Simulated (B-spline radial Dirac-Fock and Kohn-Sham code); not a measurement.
Calculated with a radial B-spline solver, using Dirac-Fock (average of configuration) total-energy differences with a finite nucleus, the Breit interaction including its frequency dependence, and self-energy and vacuum-polarisation corrections. Free atoms and ions in their tabulated ground configurations, energies from the vacuum level.

Q: Order these levels by binding energy, lowest first.
A. Bh⁶⁺ 3p3/2
B. Bh⁵⁺ 3s
C. Xe⁺ 2p1/2
D. Fr⁷⁺ 3p1/2
E. Dy⁵⁺ 2p1/2
F. Ac⁷⁺ 3p1/2

A: D (4415.9 eV), F (4753.5 eV), C (5118.6 eV), A (6609.8 eV), E (8661.4 eV), B (9073.6 eV).
